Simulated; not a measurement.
Ionisation ladder of copper, from Cu XXIII to Cu XXIX. Each ion is in the ground configuration listed by NIST, and IE = E(next ion) - E(this ion), with E = 0 for the bare nucleus. Calculated with a radial shooting solver on a logarithmic mesh with Libxc functionals: scalar-relativistic Kohn-Sham, PBE, spin-polarised, spherical densities, finite nucleus; open shells are filled with parallel spins first; Fermi nuclear charge, rms radius 3.8823 fm.

| species | configuration | E (hartree) | IE, Delta-SCF (eV) | -e(HOMO) (eV) | HOMO | <r> HOMO (bohr) | IE, NIST (eV) | kind | error (eV) |
|---|---|---|---|---|---|---|---|---|---|
| Cu XXIII | [He] 2s2 2p3 | -1258.30580 | 2060.9 | 2003.1 | 2p up | 0.192 | 2044 | semi-emp. | +16.9 |
| Cu XXIV | [He] 2s2 2p2 | -1182.56815 | 2177.6 | 2119.4 | 2p up | 0.189 | 2179 | semi-emp. | -1.8 |
| Cu XXV | [He] 2s2 2p1 | -1102.54428 | 2293.6 | 2236.1 | 2p up | 0.186 | 2307 | semi-emp. | -13.7 |
| Cu XXVI | [He] 2s2 | -1018.25787 | 2477.1 | 2433.2 | 2s | 0.215 | 2479 | semi-emp. | -2.0 |
| Cu XXVII | [He] 2s1 | -927.22549 | 2590.9 | 2546.4 | 2s up | 0.213 | 2587.0 | theory | +3.9 |
| Cu XXVIII | [He] | -832.01256 | 11071.6 | 10892.0 | 1s | 0.0517 | 11062.4 | theory | +9.1 |
| Cu XXIX | 1s1 | -425.14055 | 11568.7 | 11385.5 | 1s up | 0.0510 | 11567.6 | theory | +1.0 |

Reference values: NIST Atomic Spectra Database (exp. = measured, semi-emp. = semi-empirical, theory = theoretical value adopted there). Errors are taken from the NIST values before rounding. The ionisation energy per charge of the ion left behind rises most, in proportion, at Cu XXVIII ([He]), from 95.958 to 395.41 eV. Against the entries that are not theoretical the mean signed error is 0.0 % and the largest +0.8 %. Open shells are spherical and high-spin; term and fine-structure splittings are not resolved.

Run times: 7 timed runs behind this took 0.04 to 0.09 s of wall time each (median 0.06 s), on one thread (processor not recorded).
